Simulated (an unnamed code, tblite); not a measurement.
Cost and result up the ladder for nido-7,8,9-C3B8H12 (C3H12B8) (23 atoms). The state is a singlet with charge 0. Geometry: PBE-D4/def2-SVP.

```xyz
23

C    -0.305    1.006    1.193
C    -0.364    0.712   -1.375
B     1.287   -0.930    0.077
B     1.275    0.510   -0.982
B     1.315    0.712    0.783
B    -0.422   -1.521    0.184
C     0.118    1.519   -0.177
B     0.301   -0.546    1.494
B    -1.440   -0.440   -0.846
B    -1.398   -0.230    0.987
B     0.236   -0.871   -1.344
H    -0.412    1.741    2.002
H    -0.510    1.246   -2.323
H     2.239   -1.670    0.140
H     2.136    0.961   -1.692
H     2.205    1.308    1.334
H    -0.655   -2.697    0.324
H     0.233    2.604   -0.303
H     0.470   -0.908    2.632
H    -2.326   -0.881   -1.539
H    -2.250   -0.499    1.801
H     0.357   -1.481   -2.377
H    -2.088    0.353    0.007
```

The unnamed code on 4 threads of Intel Xeon 6975P-C on a shared host; xTB runs through tblite. Times are rough, summed over both states, and most runs start from the orbitals of an earlier one. PBE0-D4/def2-TZVP serves as the yardstick here, not as an exact answer. The other state is a doublet.

The xTB rows come from tblite.

Raw xTB energies of ions are shifted by several eV.

```tsv
level	functions	vertical IE (eV)	difference from PBE0-D4/def2-TZVP (eV)
PBE0-D4/def2-TZVP (with forces)	413	9.89	0.00
GFN1-xTB	68	13.67	3.78
PBE-D4/def2-TZVP	413	9.71	-0.18
GFN2-xTB	56	12.09	2.19
```

Task: Estimate how long each takes.

Result: PBE-D4/def2-TZVP 16 s; PBE0-D4/def2-TZVP (with forces) 41 s. On shared hardware such times vary by a factor of up to 3.

Wall times with 23 atoms in the input: PBE-D4/def2-TZVP single point in the unnamed code (2 runs), 5.5 to 11 s each on 4 threads; PBE0-D4/def2-TZVP single point in the unnamed code (2 runs), 14 to 27 s each on 4 threads. They ran on Intel Xeon 6975P-C. Each time covers all that its run computed. The machines were shared, and the unnamed code was a development build.
